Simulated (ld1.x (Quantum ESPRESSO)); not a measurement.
## Varying the ultrasoft potential for polonium

Base potential:

Po (Z = 84), ultrasoft, made with ld1.x (Quantum ESPRESSO) 7.5 (PBE, scalar-relativistic). Core [Xe] 4f14 5d10, reference 6s2 6p4. Waves: 6s (bound): rcut 1.65, rcutus 2.15 bohr; 6s channel at -0.45 Ry: rcut 1.65, rcutus 2.15 bohr; 6p (bound): rcut 1.80, rcutus 2.40 bohr; 6p channel at 2 Ry: rcut 1.80, rcutus 2.40 bohr. Local part: all-electron potential smoothed inside 1.60 bohr (lloc = -2). Core correction: a·sin(br)/r model core inside 1.20 bohr. Augmentation charge: built from norm-conserving waves at rcut, not smoothed further.

Cutoffs, loose and tight: the cutoffs (Ry, on a coarse ladder) from which the occupation-weighted sum of valence levels, in a spherical-Bessel basis at the reference potential, stays within 10 and 1 mRy of its value at 400 Ry. They do not see the model core or the augmentation charge, which bear on the density cutoff. Test errors are all-electron minus pseudo excitation energies from the reference, over the configurations 6s2 6p3; 6s2 6p2; 6s2 6p1; 6s1 6p4; 6s1 6p5; 6s2 6p3.5; 6s2 6p0. A dash means not determined; rows that change the core or the reference have their own tests.

A true bound ghost makes a file unfit for plane-wave use even where its test errors are small: the radial tests pick states by their node count and pass the ghost by.

| change | outcome | cutoff, loose | cutoff, tight | bound ghosts | largest test error (meV) |
| --- | --- | --- | --- | --- | --- |
| base | generated | 6 Ry | 12 Ry | d | -484 |
| all radii but the core radius scaled by about 1.09 (s 2.34, p 2.62 bohr, rcut 1.80/1.96); local potential all-electron potential smoothed inside 1.74 bohr (lloc = -2) | generated | 8 Ry | 12 Ry | d | -468 |
| waves 6s (bound): rcut 1.65, rcutus 3.06 bohr; 6s channel at -0.45 Ry: rcut 1.65, rcutus 3.06 bohr | generated | 6 Ry | 10 Ry | s, d | test run stopped at test 1 of 7 (negative rho) |
| local potential all-electron potential smoothed inside 2.15 bohr (lloc = -2) | generated | 6 Ry | 15 Ry | none | -484 |
| local potential all-electron potential smoothed inside 1.58 bohr (lloc = -2) | generated | 6 Ry | 12 Ry | d | -484 |

Question: What comes out with this change to the base: core [Kr] 4d10 4f14, valence charge 24; reference 5s2 5p6 5d10 6s1.75 6p4.25; waves now 5s (bound): rcut 1.05, rcutus 1.45 bohr; 6s (bound): rcut 1.05, rcutus 1.45 bohr; 5p (bound): rcut 1.30, rcutus 1.40 bohr; 6p (bound): rcut 1.30, rcutus 1.40 bohr; 5d (bound): rcut 0.40, rcutus 0.45 bohr; 5d channel at -1.7 Ry: rcut 0.40, rcutus 0.45 bohr; local potential all-electron potential smoothed inside 1.05 bohr (lloc = -2); core correction none?

Answer: outcome: failed: chargeps: negative rho. Cause: the pseudo-density turned negative during the self-consistent test, most likely because a state had been found with a wrong node count and its wave set to zero before.

Question: What comes out with this change to the base: waves 6p (bound): rcut 1.44, rcutus 1.52 bohr; 6p channel at 2 Ry: rcut 1.44, rcutus 1.52 bohr?

Answer: outcome: failed: run_pseudo: Errors in PS-KS equation. Cause: the pseudo-atom solver did not find the valence states with the expected number of nodes, which is the usual sign of a ghost state.

Timing: 7 timed runs behind this (2 unconverged or failed) lasted 0.64 to 1.7 s of wall time each (median 1.6 s), on one thread (processor not recorded).
